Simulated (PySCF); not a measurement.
One of the candidates below gave these computed data.

All candidates are C6H11ClOSi.

- NMR, other nuclei: isotropic shieldings of nuclei other than C and H, by class: 311 (1 O), 375 (1 Si), 991 (1 Cl) ppm [GIAO PBE0/pcSseg-1]
- Rotational structure: rotational constants A, B, C: 1.560, 0.624, 0.508 GHz [GFN2-xTB]
- Dipole: 3.43 D [PBE0/pcSseg-1]
- 13C NMR: chemical shifts (computed TMS as zero) by class: 114.5 (1 C), 85.0 (1 C), 76.9 (1 C), 59.4 (1 C), 12.8 (1 C), 5.8 (1 C) ppm [GIAO PBE0/pcSseg-1]
- 1H NMR: chemical shifts (computed TMS as zero) by class: 5.14 (1 H), 3.49 (3 H), 3.15 (1 H), 2.08 (3 H), 1.42 (3 H) ppm [GIAO PBE0/pcSseg-1]

The electronic properties come from PySCF, for the isolated species, density fitting. Levels stand in brackets. The structure is a single GFN2-xTB conformer in the gas phase; no vibrational or solvent corrections. NMR classes are plain means over equivalent atoms (diastereotopic ones count apart unless rotation or inversion swaps them), as if these changed places fast.

Question: Which candidate is it?
A. `CC/C(C(=O)Cl)=C(\C)[SiH3]`
B. `CCCOC1=C([SiH2]Cl)C1`
C. `CC#C[Si@@H](Cl)[C@H](C)OC`
D. `CC[SiH2]CCC(Cl)=C=O`

Answer: C. It is `CC#C[Si@@H](Cl)[C@H](C)OC`. Numbering: `[CH3:1][C:2]#[C:3][Si@@H:4]([Cl:5])[C@H:6]([CH3:7])[O:8][CH3:9]`. Its formula, C6H11ClOSi, gives 2 degrees of unsaturation: 0 rings and 2 π bonds in the structure found. 6 carbons fall into 6 classes; from least to most shielded: alkyne carbon [C2] (114.5 ppm), alkyne carbon [C3] (85.0 ppm), sp3 carbon bound to oxygen [C6] (76.9 ppm), methoxy carbon [C9] (59.4 ppm), methyl carbon [C7] (12.8 ppm), propargylic carbon [C1] (5.8 ppm). Hydrogen classes from least to most shielded: 1 H on a chlorine-bound silicon, Si4 (5.14 ppm), 3 H on a methoxy carbon, C9 (3.49 ppm, a mean of values up to 1.0 ppm apart in this geometry), 1 H on an sp3 carbon bound to oxygen, C6 (3.15 ppm), 3 H on a propargylic carbon, C1 (2.08 ppm), 3 H on a methyl carbon, C7 (1.42 ppm, a mean of values up to 0.7 ppm apart in this geometry). The other shieldings belong to: 311 ppm, ether oxygen [O8]; 375 ppm, chlorine-bound silicon [Si4]; 991 ppm, silicon-bound chlorine [Cl5]. The optimised geometry has point group C1 and is an asymmetric top.

The others, at the same levels:
- `CC/C(C(=O)Cl)=C(\C)[SiH3]` fails: its computed 13C shifts are 186.1 (1 C), 184.5 (1 C), 149.9 (1 C), 27.4 (1 C), 27.0 (1 C), 16.9 (1 C) ppm, 1H shifts are 4.27 (3 H), 2.79 (2 H), 2.47 (3 H), 1.15 (3 H) ppm and rotational constant A is 1.493 GHz (against 1.560 GHz).
- `CC[SiH2]CCC(Cl)=C=O` fails: its computed 13C shifts are 220.0 (1 C), 67.4 (1 C), 30.4 (1 C), 13.3 (1 C), 11.5 (1 C), 6.8 (1 C) ppm, 1H shifts are 4.06 (2 H), 2.28 (2 H), 1.15 (3 H), 1.08 (2 H), 0.78 (2 H) ppm and rotational constant A is 1.948 GHz (against 1.560 GHz).
- `CCCOC1=C([SiH2]Cl)C1` fails: its computed 13C shifts are 167.6 (1 C), 78.0 (1 C), 70.9 (1 C), 23.9 (1 C), 17.5 (1 C), 11.0 (1 C) ppm, 1H shifts are 5.44 (2 H), 4.21 (2 H), 1.81 (2 H), 1.72 (2 H), 0.93 (3 H) ppm and rotational constant A is 1.687 GHz (against 1.560 GHz).

Each candidate is one conformer, not necessarily the lowest. The conformers computed, where there is a choice (atom-mapped SMILES and torsion angles):
- `[CH3:1][C:2]#[C:3][Si@@H:4]([Cl:5])[C@H:6]([CH3:7])[O:8][CH3:9]`: C3–Si4–C6–C7 -64°, Si4–C6–O8–C9 -167°
- `[CH3:1][CH2:2]/[C:3]([C:4](=[O:5])[Cl:6])=[C:7](\[CH3:8])[SiH3:9]`: C1–C2–C3–C4 86°, C2–C3–C4–O5 180°
- `[CH3:1][CH2:2][SiH2:3][CH2:4][CH2:5][C:6]([Cl:7])=[C:8]=[O:9]`: C1–C2–Si3–C4 -61°, C2–Si3–C4–C5 -173°, Si3–C4–C5–C6 -178°, C4–C5–C6–Cl7 70°
- `[CH3:1][CH2:2][CH2:3][O:4][C:5]1=[C:6]([SiH2:7][Cl:8])[CH2:9]1`: C1–C2–C3–O4 180°, C2–C3–O4–C5 -75°, C3–O4–C5–C6 -3°, C5–C6–Si7–Cl8 -122°

Run times: 4 timed runs behind this (PBE0/pcSseg-1 NMR shielding; inputs of 20 atoms) needed 32 to 87 s of wall time each, on one thread of Arm Neoverse N1 or Arm Neoverse V1 (where recorded). Some hosts were shared with other jobs.
